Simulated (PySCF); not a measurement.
Intended: C3H9B, triplet, at a GFN2-xTB geometry (a higher spin typed on purpose: for a closed-shell molecule this is an excited state), PBE/6-31G in PySCF.

The PySCF input:
```python
from pyscf import gto, scf, dft

mol = gto.M(
    atom='''
B     0.05650358    0.39417268    0.34215853
C     1.41954857   -0.13518450   -0.48372115
H     1.23896787   -1.03247355   -1.07187377
H     2.08937162   -0.36474791    0.33933365
H     1.85126810    0.63004949   -1.11693327
C    -0.56583753   -0.64972355    1.37286759
H    -0.79811715   -1.61888125    0.91410609
H    -1.49285218   -0.28887489    1.82201511
H     0.10206547   -0.85538698    2.21126460
C    -0.85670585    0.67333727   -1.03925510
H    -1.79304235    1.01427906   -0.60819344
H    -1.02816575   -0.22719148   -1.62518173
''',
    basis='6-31g',
    charge=0,
    spin=2,
    verbose=5,
)

mf = dft.UKS(mol)
mf.xc = 'pbe'
mf.kernel()
```

Output, abridged:

```
Traceback (most recent call last):
  File "input.py", line 3, in <module>
  File "site-packages/pyscf/gto/mole.py", line 119, in M
  File "site-packages/pyscf/gto/mole.py", line 2604, in build
  File "site-packages/pyscf/gto/mole.py", line 2392, in nelec
RuntimeError: Electron number 31 and spin 2 are not consistent
Note mol.spin = 2S = Nalpha - Nbeta, not 2S+1
```

### Question
What went wrong, and how is it mended?

### Answer
The line of atom 13 (H) was lost. The program stops before any SCF cycle: `RuntimeError: Electron number 31 and spin 2 are not consistent`. Mend: put the missing hydrogen line back.
```diff
     atom='''
-B     0.05650358    0.39417268    0.34215853
-C     1.41954857   -0.13518450   -0.48372115
-H     1.23896787   -1.03247355   -1.07187377
-H     2.08937162   -0.36474791    0.33933365
-H     1.85126810    0.63004949   -1.11693327
-C    -0.56583753   -0.64972355    1.37286759
-H    -0.79811715   -1.61888125    0.91410609
-H    -1.49285218   -0.28887489    1.82201511
-H     0.10206547   -0.85538698    2.21126460
-C    -0.85670585    0.67333727   -1.03925510
-H    -1.79304235    1.01427906   -0.60819344
-H    -1.02816575   -0.22719148   -1.62518173
+B     0.056504    0.394173    0.342159
+C     1.419549   -0.135185   -0.483721
+H     1.238968   -1.032474   -1.071874
+H     2.089372   -0.364748    0.339334
+H     1.851268    0.630049   -1.116933
+C    -0.565838   -0.649724    1.372868
+H    -0.798117   -1.618881    0.914106
+H    -1.492852   -0.288875    1.822015
+H     0.102065   -0.855387    2.211265
+C    -0.856706    0.673337   -1.039255
+H    -1.793042    1.014279   -0.608193
+H    -1.028166   -0.227191   -1.625182
+H    -0.434045    1.441789   -1.674678
 ''',
```
The mended run converges to -144.17886 Eh.
